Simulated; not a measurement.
Isolated molecules relaxed with PBE0-D4/def2-TZVP; ΔE leaves out vibrations. CBS: MP2 limit from def2 TZ/QZ plus the TZ coupled-cluster correction, frozen cores. This one scheme is used for every species. DFT in def2-TZVPP. Elements past krypton have def2 core potentials. For I outer-core shells are correlated without core-valence functions, which leaves a few kJ/mol of doubt a bond. One conformer a species, not always the lowest.

Consider the substitution at a C–N bond: `NC[SiH2]Cl` + HI → `Cl[SiH2]CI` + NH₃.

(1) Is it downhill or uphill in electronic energy at CCSD(T)/CBS, and by how much? (An estimate is asked.)

(2) What do these levels give: PBE0-D4, B2PLYP, PBE, HF/def2-QZVPP, SCS-MP2/def2-QZVPP, HF/CBS(def2)? (An estimate is asked.)

Largest T1 diagnostic among the species: 0.009.

Results:

(1) Computed: Downhill: ΔE = -50.6 kJ/mol.

(2) Computed: PBE0-D4 -38.7, B2PLYP -41.0, PBE -37.4, HF/def2-QZVPP -30.8, SCS-MP2/def2-QZVPP -51.5, HF/CBS(def2) -30.9 kJ/mol.

In def2-TZVPP, CCSD(T) changes the Hartree–Fock value by −12.6 kJ/mol (the triples alone add −3.3 kJ/mol) and MP2 changes it by −21.5 kJ/mol. The D4 term adds −5.1 kJ/mol with B3LYP and −2.6 kJ/mol with PBE0; it sums over pairs of atoms, weighted by their polarisabilities, and B3LYP, whose exchange is more repulsive, gets the larger term.

B3LYP here is the variant with VWN-RPA as its local correlation; programs differ in this.

Wall times of runs on species here (2 to 10 atoms): PBE0-D4/def2-TZVPP single point (4 runs), 0.35 to 2.9 s each; CCSD(T)/def2-TZVPP single point (4 runs), 0.8 to 74 s each. They ran on 2 to 4 threads of various AMD EPYC and Intel Xeon processors (where recorded). Some hosts were shared, so the times are rough. The program was a development build.
